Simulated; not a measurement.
Reactions of C2H8InN, SMILES `C[CH2][InH][NH2]`.

Gas-phase electronic energies from the program, PBE0-D4/def2-TZVP geometries. CCSD(T)/CBS adds triple-zeta CCSD(T) − MP2 to the extrapolated MP2 energy (def2 sets, frozen cores). This one scheme is used for every species. No spin–orbit coupling; open shells (•) take unrestricted orbitals. Elements past krypton have def2 core potentials. For Ga, In outer-core shells are correlated without core-valence functions, which leaves a few kJ/mol of doubt a bond. Scalar relativity is left out up to krypton. One conformer a species, not always the lowest.

```
                                                                        reaction  CCSD/CBS(def2) (kcal/mol)
                        `C[CH2][InH][NH2]` + `CCC` → `C[CH2][InH][CH](C)C` + NH₃                       15.3
 `C[CH2][InH][NH2]` + `[OH][Ga]([F])[Cl]` → `CC[O][Ga]([F])[Cl]` + `[NH2][InH2]`                       13.9
                             `C[CH2][InH][NH2]` + NH₃ → `[NH2][InH][NH2]` + `CC`                       -9.1
                              `C[CH2][InH][NH2]` + HCl → `[NH2][InH][Cl]` + `CC`                      -37.6
                              `C[CH2][InH][NH2]` + H₂O → `[NH2][InH][OH]` + `CC`                      -14.4
                        `C[CH2][InH][NH2]` + `[CH3]`• → `C[CH2][In][NH2]`• + CH₄                      -36.2
                               `C[CH2][InH][NH2]` + H–F → `C[CH2][InH][F]` + NH₃                      -15.0
                `C[CH2][InH][NH2]` + `CC(C)CCS` → `C[CH2][InH][CH](C)C` + `NCCS`                       23.9
                                  `C[CH2][InH][NH2]` + H₂ → `C[CH2][InH2]` + NH₃                        1.2
`C[CH2][InH][NH2]` + `FB(Cl)OC(F)(F)F` → `C[CH2][In]([NH2])[Cl]` + `FBOC(F)(F)F`                      -17.4
```

Task: Give the CCSD(T)/CBS values in the same order. (Best estimate.)

Result: the program gave: 14.6, 14.3, -8.7, -36.7, -14.1, -37.1, -14.5, 24.0, 2.6, -17.0 kcal/mol.

Largest T1 diagnostic: 0.017, for `C[CH2][In][NH2]`•.

Wall times of runs on species here (2 to 19 atoms): PBE0-D4/def2-TZVP relaxation (25 runs), 0.15 s to 3.7 min each on 2 to 4 threads, plus one NVIDIA H100 GPU for 6 of the runs; PBE0-D4/def2-TZVP vibrational analysis (21 runs), 0.15 s to 2.5 min each on 2 to 4 threads, plus one NVIDIA H100 GPU for 2 of the runs. They ran on various AMD EPYC and Intel Xeon processors (where recorded). Some hosts and some GPUs were shared, and the program was a development build.
